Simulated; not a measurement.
Species: Po64+. Configuration: [Ar] 3d2. Method: scalar-relativistic Kohn-Sham, XLYP, spin-polarised, spherical densities, point nucleus; open shells are filled with parallel spins first (spin-orbit coupling, left out, can overturn this in heavy ions); computed with a radial shooting solver on a logarithmic mesh with Libxc functionals.

Local quantities along the radius. ELF = 1/(1 + alpha^2) is the electron localisation function; alpha = (tau - tau_W)/tau_unif compares the Pauli kinetic energy density with that of the uniform gas (summed over spins). tau is taken from the large components.

```
   r/bohr * ELF (the largest magnitude, 1, reaches the edge; | marks zero)
0.0008225 |                                                      *
 0.001021 |                                                      *
 0.001267 |                                                      *
 0.001572 |                                                      *
 0.001952 |                                                      *
 0.002422 |                                                      *
 0.003006 |                                                      *
 0.003731 |                                                      *
 0.004593 |                                                      *
 0.005701 |                                                      *
 0.007075 |                                                     *
 0.008781 |                                                    *
   0.0109 |                                                *
  0.01353 |                                       *
  0.01679 |                          *
  0.02083 |                  *
  0.02586 |                    *
  0.03184 |                             *
  0.03951 |                                       *
  0.04904 |                                           *
  0.06086 |                                       *
  0.07554 |                     *
  0.09375 |          *
   0.1164 |                      *
   0.1444 |                                         *
   0.1792 |                                             *
   0.2207 |                                          *
   0.2739 |                         *
   0.3399 |    *
   0.4218 *
   0.5236 *
```

On this mesh the ELF has minima near r = 0.023, 0.094 bohr, which separate the shells, and maxima near 0.049 (0.80), 0.18 (0.84).

Self-consistent cycle (total energy in hartree, residual of the potential): 1: -17740.70935, 1e+02; 2: -17762.59947, 9e+01; 3: -17777.57488, 6e-01; 4: -17777.69372, 3e-01; 5: -17777.67309, 3e-03; 6: -17777.67322, 2e-04; 7: -17777.67322, 1e-05; 8: -17777.67322, 7e-06; 9: -17777.67322, 4e-06; 10: -17777.67322, 2e-06; 11: -17777.67322, 1e-06; 12: -17777.67322, 4e-09.

Time and hardware: the run behind this took 0.14 s of wall time on one thread (processor not recorded).
